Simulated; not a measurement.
Reactions of `[NH2][Y]([NH2])[O][SiH3]`.

Computed with an electronic-structure code on PBE0-D4/def2-TZVP structures; ΔE is electronic, products minus reactants. CCSD(T)/CBS is the MP2 limit (def2-TZVPP, def2-QZVPP) plus CCSD(T) − MP2 in def2-TZVPP, frozen cores. This one scheme is used for every species. Functionals use def2-TZVPP. B3LYP here is the variant with VWN-RPA as its local correlation; programs differ in this. Elements past krypton have def2 core potentials. For Ge, Y outer-core shells are correlated without core-valence functions, which leaves a few kJ/mol of doubt a bond. Scalar relativity is left out up to krypton. One conformer a species, not always the lowest.

| reaction | PBE0-D4 (kJ/mol) | PBE-D4 (kJ/mol) | r2SCAN-D4 (kJ/mol) | B3LYP-D4 (kJ/mol) | CCSD(T)/CBS(def2) (kJ/mol) |
| --- | --- | --- | --- | --- | --- |
| `[NH2][Y]([NH2])[O][SiH3]` + `C[SiH](O)S` → `C[SiH](S)O[SiH3]` + `[NH2][Y]([NH2])[OH]` | 12 | 12 | 13 | 8 | 11 |
| `[NH2][Y]([NH2])[O][SiH3]` + `C=C[Si](O)(Cl)Cl` → `[NH2][Y]([NH2])[Cl]` + `C=C[Si](O)(Cl)O[SiH3]` | -66 | -57 | -67 | -70 | -67 |
| `[NH2][Y]([NH2])[O][SiH3]` + `C[SiH](O)O[SiH3]` → `[NH2][Y]([O][SiH3])[O][SiH3]` + `C[SiH](N)O` | -39 | -39 | -38 | -36 | -39 |
| `[NH2][Y]([NH2])[O][SiH3]` + `C[O][GeH]([OH])[Cl]` → `C[O][GeH]([Cl])[O][SiH3]` + `[NH2][Y]([NH2])[OH]` | 14 | 14 | 16 | 10 | 12 |
| `[NH2][Y]([NH2])[O][SiH3]` → `[NH2][Y]([NH2])[OH]` + `[SiH2]` | 353 | 340 | 369 | 345 | 350 |
| `[NH2][Y]([NH2])[O][SiH3]` + `O[SiH2]CCl` → `[SiH3]O[SiH2]CCl` + `[NH2][Y]([NH2])[OH]` | 11 | 11 | 13 | 7 | 10 |
| `[NH2][Y]([NH2])[O][SiH3]` + CH₄ → `[CH3][Y]([NH2])[NH2]` + `O[SiH3]` | 228 | 225 | 235 | 237 | 234 |
| `[NH2][Y]([NH2])[O][SiH3]` + `S[SiH2]S` → `[SiH3]S[SiH2]S` + `[NH2][Y]([NH2])[OH]` | 40 | 35 | 48 | 51 | 50 |
| `[NH2][Y]([NH2])[O][SiH3]` + CH₃OH → `C[O][Y]([NH2])[NH2]` + `O[SiH3]` | 26 | 23 | 26 | 25 | 28 |
| `[NH2][Y]([NH2])[O][SiH3]` + HCl → `[NH2][Y]([NH2])[Cl]` + `O[SiH3]` | -43 | -39 | -42 | -38 | -36 |

Largest T1 diagnostic: 0.014, for `[SiH2]`.

Wall-clock times of runs on species here (2 to 14 atoms): PBE-D4/def2-TZVPP single point (23 runs), 0.25 to 11 s each on 2 to 4 threads, plus one NVIDIA H100 GPU for 4 of the runs; CCSD(T)/def2-TZVPP single point (23 runs), 0.25 s to 13 min each on 2 to 4 threads, plus one NVIDIA H100 GPU for 4 of the runs. They ran on various AMD EPYC, Arm Neoverse and Intel Xeon processors (where recorded). Some hosts and some GPUs were shared, so the times are rough. The program was a development build.
